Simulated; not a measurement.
# Vertical ionisation from total energies

System: dimethylaluminium fluoride, Al(CH3)2F (C2H6AlF), singlet, geometry from GFN2-xTB (such geometries of metal compounds can be far from the true shape). Level: PBE/def2-SV(P). Sums are taken with unrounded values, so a last digit can differ.

Total energies at one geometry, open shells unrestricted:

```csv
state,E (Eh)
"charge +0, multiplicity 1",-421.59818
"charge +1, multiplicity 2",-421.24102
"charge +0, multiplicity 3",-421.40228
```

**Question.** Work out the vertical ionisation energy, the singlet-triplet gap.

**Answer.** IP = E(+1) - E(0) = 0.35716 Eh × 27.2114 eV/Eh = 9.72 eV. The triplet lies 0.19590 Eh = 5.33 eV above the singlet. All are values of this method in this basis, for the states on which the SCF converged; none is measured.
